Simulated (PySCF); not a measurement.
PySCF input (M06-2X/def2-TZVPD):

```python
from pyscf import gto, scf, dft

mol = gto.M(
    atom='''
    Bi    0.00000000   -0.00000000   -0.00000000
    H    -0.00119215   -0.01758481    1.86604734
    H     0.00119215    0.01758481   -1.86604734
    H     1.79921888   -0.00095285    0.00114048
    H    -0.89879359    1.55857681    0.01411314
    H    -0.90042529   -1.55762396   -0.01525362
    ''',
    basis='def2-tzvpd',
    ecp='def2-tzvp',
    charge=-1,
    spin=1,
    verbose=4,
)

mf = dft.UKS(mol, xc='m062x').density_fit(auxbasis='def2-universal-jkfit')
mf.grids.level = 4
mf.conv_tol = 1e-9
mf.max_cycle = 100
mf.max_memory = 1500
mf.kernel()
if not mf.converged:
    mf = mf.newton()
    mf.kernel(mf.make_rdm1())
for _ in range(2):
    mo, _, stable, _ = mf.stability(return_status=True)
    if stable:
        break
    mf.kernel(mf.make_rdm1(mo, mf.mo_occ))
mf.analyze()
```

Output:

```
ECP def2-tzvp not found for  H
PySCF version 2.14.0

[INPUT] verbose = 4
[INPUT] num. atoms = 6
[INPUT] num. electrons = 29
[INPUT] charge = -1
[INPUT] spin (= nelec alpha-beta = 2S) = 1
[INPUT] symmetry False subgroup None
[INPUT] Mole.unit = angstrom
[INPUT] Symbol           X                Y                Z      unit          X                Y                Z       unit  Magmom
[INPUT]  1 Bi     0.000000000000   0.000000000000   0.000000000000 AA    0.000000000000   0.000000000000   0.000000000000 Bohr   0.0
[INPUT]  2 H     -0.001192150000  -0.017584810000   1.866047340000 AA   -0.002252836999  -0.033230474853   3.526318408073 Bohr   0.0
[INPUT]  3 H      0.001192150000   0.017584810000  -1.866047340000 AA    0.002252836999   0.033230474853  -3.526318408073 Bohr   0.0
[INPUT]  4 H      1.799218880000  -0.000952850000   0.001140480000 AA    3.400030921347  -0.001800625538   0.002155194851 Bohr   0.0
[INPUT]  5 H     -0.898793590000   1.558576810000   0.014113140000 AA   -1.698473727615   2.945283314998   0.026669969358 Bohr   0.0
[INPUT]  6 H     -0.900425290000  -1.557623960000  -0.015253620000 AA   -1.701557193732  -2.943482689460  -0.028825164208 Bohr   0.0

nuclear repulsion = 35.2141578961571
number of shells = 43
number of NR pGTOs = 152
number of NR cGTOs = 101
basis = def2-tzvpd
ecp = def2-tzvp

******** <class 'pyscf.df.df_jk.DFUKS'> ********
method = DFUKS
initial guess = minao
damping factor = 0
level_shift factor = 0
DIIS = <class 'pyscf.scf.diis.CDIIS'>
diis_start_cycle = 1
diis_space = 8
diis_damp = 0
SCF conv_tol = 1e-09
SCF conv_tol_grad = None
SCF max_cycles = 100
direct_scf = False
number electrons alpha = 15  beta = 14
XC library pyscf.dft.libxc version 7.1.2
    S. Lehtola, C. Steigemann, M. J. T. Oliveira, and M. A. L. Marques,  SoftwareX 7, 1–5 (2018)
XC functionals = m062x
    Y. Zhao and D. G. Truhlar,  Theor. Chem. Acc. 120, 215 (2008)
    Y. Zhao and D. G. Truhlar,  Theor. Chem. Acc. 120, 215 (2008)
radial grids:
    Treutler-Ahlrichs [JCP 102, 346 (1995); DOI:10.1063/1.469408] (M4) radial grids

becke partition: Becke, JCP 88, 2547 (1988); DOI:10.1063/1.454033
pruning grids: <function nwchem_prune>
grids dens level: 4
symmetrized grids: False
atomic radii adjust function: <function treutler_atomic_radii_adjust>
small_rho_cutoff = 0
Set gradient conv threshold to 3.16228e-05
tot grids = 112456
******** <class 'pyscf.df.df.DF'> ********
auxbasis = def2-universal-jkfit
init E= -182.308486781112
  alpha nocc = 15  HOMO = -0.508139675655236  LUMO = -0.421010120893886
  beta  nocc = 14  HOMO = -0.608311494580713  LUMO = -0.508139675655237
[...]
  beta  nocc = 14  HOMO = -0.0679295590816373  LUMO = 0.0883568388564893
  HOMO = 0.0070147302311  LUMO = 0.0883568388565  gap/eV = 2.21343
Extra cycle  E= -217.306465633605  delta_E= -9.33e-11  |g|= 5.4e-06  |ddm|= 6.48e-05
converged SCF energy = -217.306465633605  <S^2> = 0.7527628  2S+1 = 2.0027609
uhf_internal: lowest eigs of H = [0.09953534 0.09956903 0.14483177]
<class 'pyscf.df.df_jk.DFUKS'> wavefunction is stable in the internal stability analysis
**** SCF Summaries ****
Total Energy =                        -217.306465633605370
Nuclear Repulsion Energy =              35.214157896157054
One-electron Energy =                 -450.733081280335966
Two-electron Energy =                  198.212457750573549
Two-electron Coulomb Energy =          217.116016795504777
DFT Exchange-Correlation Energy =      -18.903559044931221
HOMO-LUMO gap [eV] =                     2.213431517486375
**** MO energy ****
                             alpha | beta                alpha | beta
MO #1   energy= -6.01561190013361  | -6.01327658006184  occ= 1 | 1
MO #2   energy= -3.71196980434644  | -3.71071629097411  occ= 1 | 1
MO #3   energy= -3.71196953659415  | -3.710716035476    occ= 1 | 1
MO #4   energy= -3.70760206797138  | -3.70618141708845  occ= 1 | 1
MO #5   energy= -1.00637480965037  | -1.00199696761567  occ= 1 | 1
MO #6   energy= -1.00569787645221  | -1.00116607146295  occ= 1 | 1
MO #7   energy= -1.00569775259003  | -1.00116594845002  occ= 1 | 1
MO #8   energy= -0.996289388283606 | -0.991377659688761 occ= 1 | 1
MO #9   energy= -0.996289253511987 | -0.991377248286542 occ= 1 | 1
MO #10  energy= -0.548910507935256 | -0.526088897491089 occ= 1 | 1
MO #11  energy= -0.236358929024642 | -0.221136377054797 occ= 1 | 1
MO #12  energy= -0.236357080377984 | -0.221134905497757 occ= 1 | 1
MO #13  energy= -0.231085060048313 | -0.218229675402666 occ= 1 | 1
MO #14  energy= -0.0834116666926192 | -0.0679295590816373 occ= 1 | 1
MO #15  energy= 0.007014730231095  | 0.0883568388564893 occ= 1 | 0
MO #16  energy= 0.176890159418049  | 0.150564836460403  occ= 0 | 0
MO #17  energy= 0.17689337939307   | 0.150565812221652  occ= 0 | 0
MO #18  energy= 0.214965298904442  | 0.161278174488567  occ= 0 | 0
MO #19  energy= 0.214965407607663  | 0.16128364857486   occ= 0 | 0
MO #20  energy= 0.224161963031254  | 0.172892518861512  occ= 0 | 0
MO #21  energy= 0.224163499904883  | 0.172896567608215  occ= 0 | 0
MO #22  energy= 0.224164411285236  | 0.178223214461378  occ= 0 | 0
MO #23  energy= 0.234068548848989  | 0.205872361861142  occ= 0 | 0
MO #24  energy= 0.282631219153574  | 0.229652555147324  occ= 0 | 0
MO #25  energy= 0.283091103335168  | 0.27352469315505   occ= 0 | 0
MO #26  energy= 0.318144696669695  | 0.27875878420877   occ= 0 | 0
MO #27  energy= 0.318150001444198  | 0.27876378564826   occ= 0 | 0
MO #28  energy= 0.366741176126935  | 0.32744519199389   occ= 0 | 0
MO #29  energy= 0.376171693178933  | 0.339894514175273  occ= 0 | 0
MO #30  energy= 0.381492119096963  | 0.343253769507799  occ= 0 | 0
MO #31  energy= 0.381494276851344  | 0.343255068030864  occ= 0 | 0
MO #32  energy= 0.392470190395751  | 0.361739104674816  occ= 0 | 0
MO #33  energy= 0.392477092014618  | 0.361742259754707  occ= 0 | 0
MO #34  energy= 0.460778554863493  | 0.417474057659512  occ= 0 | 0
MO #35  energy= 0.460936621446525  | 0.417478078700339  occ= 0 | 0
MO #36  energy= 0.46094387115443   | 0.417523890799371  occ= 0 | 0
MO #37  energy= 0.489389860047786  | 0.436137588550823  occ= 0 | 0
MO #38  energy= 0.489389881041898  | 0.43614033791453   occ= 0 | 0
MO #39  energy= 0.489955746212685  | 0.453161003159587  occ= 0 | 0
MO #40  energy= 0.52534665420445   | 0.48321341618376   occ= 0 | 0
MO #41  energy= 0.545829801456394  | 0.504063547106051  occ= 0 | 0
MO #42  energy= 0.545830830750976  | 0.504067137384011  occ= 0 | 0
MO #43  energy= 0.584358200532598  | 0.54896208969579   occ= 0 | 0
MO #44  energy= 0.59256063523474   | 0.569088566021866  occ= 0 | 0
MO #45  energy= 0.592569735791514  | 0.569090551297877  occ= 0 | 0
MO #46  energy= 0.626270722513755  | 0.58512586216268   occ= 0 | 0
MO #47  energy= 0.626274489855964  | 0.585127264154626  occ= 0 | 0
MO #48  energy= 0.689926414252469  | 0.650854550980623  occ= 0 | 0
MO #49  energy= 0.720201951011668  | 0.679822622136752  occ= 0 | 0
MO #50  energy= 0.739288802209508  | 0.716029840247739  occ= 0 | 0
MO #51  energy= 0.739303143094805  | 0.716040449812251  occ= 0 | 0
MO #52  energy= 0.796883946203043  | 0.770325875788439  occ= 0 | 0
MO #53  energy= 0.890466129527272  | 0.885515881434388  occ= 0 | 0
MO #54  energy= 0.922383684680214  | 0.917849483589314  occ= 0 | 0
MO #55  energy= 0.922390874842237  | 0.917858199587024  occ= 0 | 0
MO #56  energy= 0.964883301876434  | 0.947167706272504  occ= 0 | 0
MO #57  energy= 0.999670953745701  | 0.992776693474703  occ= 0 | 0
MO #58  energy= 0.999674940848693  | 0.992780641340818  occ= 0 | 0
MO #59  energy= 1.08104266683396   | 1.07251241042955   occ= 0 | 0
MO #60  energy= 1.17036966865488   | 1.16470939612861   occ= 0 | 0
MO #61  energy= 1.27715052508876   | 1.27069233063048   occ= 0 | 0
MO #62  energy= 1.27715351978299   | 1.27069272244021   occ= 0 | 0
MO #63  energy= 1.28744922293034   | 1.28707565251968   occ= 0 | 0
MO #64  energy= 1.48800333728934   | 1.48473345703833   occ= 0 | 0
MO #65  energy= 1.48800805145739   | 1.48473589794525   occ= 0 | 0
MO #66  energy= 1.50319585991887   | 1.49000233641296   occ= 0 | 0
MO #67  energy= 1.50319827147462   | 1.49001456114526   occ= 0 | 0
MO #68  energy= 1.554073180509     | 1.53922831369013   occ= 0 | 0
MO #69  energy= 1.77086890378689   | 1.75877726806273   occ= 0 | 0
MO #70  energy= 1.77089911001926   | 1.75878430286915   occ= 0 | 0
MO #71  energy= 1.83844410343121   | 1.8257908849765    occ= 0 | 0
MO #72  energy= 1.83847663456121   | 1.82579889502866   occ= 0 | 0
MO #73  energy= 1.88518470599027   | 1.87261743079559   occ= 0 | 0
MO #74  energy= 1.89658479751535   | 1.88662562748817   occ= 0 | 0
MO #75  energy= 1.89658548110377   | 1.88663008729598   occ= 0 | 0
MO #76  energy= 1.89925364883199   | 1.89185387871659   occ= 0 | 0
MO #77  energy= 1.98058112884522   | 1.97098866842457   occ= 0 | 0
MO #78  energy= 1.98062353903652   | 1.97099054981548   occ= 0 | 0
MO #79  energy= 2.12517391383554   | 2.09525842916712   occ= 0 | 0
MO #80  energy= 2.22781629770031   | 2.20431516932572   occ= 0 | 0
MO #81  energy= 2.2934112089564    | 2.26574507286519   occ= 0 | 0
MO #82  energy= 2.29344708243088   | 2.26580273443548   occ= 0 | 0
MO #83  energy= 2.35613914377165   | 2.34167247586431   occ= 0 | 0
MO #84  energy= 2.39773698617203   | 2.38847410442828   occ= 0 | 0
MO #85  energy= 2.39776712787972   | 2.38848847838652   occ= 0 | 0
MO #86  energy= 2.54285130818267   | 2.52740469615932   occ= 0 | 0
MO #87  energy= 2.54285250554257   | 2.52741536773388   occ= 0 | 0
MO #88  energy= 2.55331584722797   | 2.53913337142813   occ= 0 | 0
MO #89  energy= 2.69328354765921   | 2.71874899640429   occ= 0 | 0
MO #90  energy= 2.73352042348391   | 2.75102596205448   occ= 0 | 0
MO #91  energy= 2.77371516957033   | 2.78482694994487   occ= 0 | 0
MO #92  energy= 2.85788348264451   | 2.90292541244559   occ= 0 | 0
MO #93  energy= 2.85797186344567   | 2.90307569960715   occ= 0 | 0
MO #94  energy= 3.13224050725206   | 3.12536135695415   occ= 0 | 0
MO #95  energy= 3.14091584447729   | 3.13167468953361   occ= 0 | 0
MO #96  energy= 3.90496035576828   | 3.89208123675023   occ= 0 | 0
MO #97  energy= 35.580689474119    | 35.5812611507446   occ= 0 | 0
MO #98  energy= 35.5927048557665   | 35.5932867497108   occ= 0 | 0
MO #99  energy= 35.5927050360199   | 35.5932867771644   occ= 0 | 0
MO #100 energy= 36.164962940561    | 36.1662142588579   occ= 0 | 0
MO #101 energy= 120.027783099972   | 120.019934471491   occ= 0 | 0

To work with the spin densities directly, `use mulliken_meta_spin()` only printing them here.

[...]
```

This state (charge -1, doublet) is run at the relaxed geometry of the species with charge 0 and multiplicity 1.
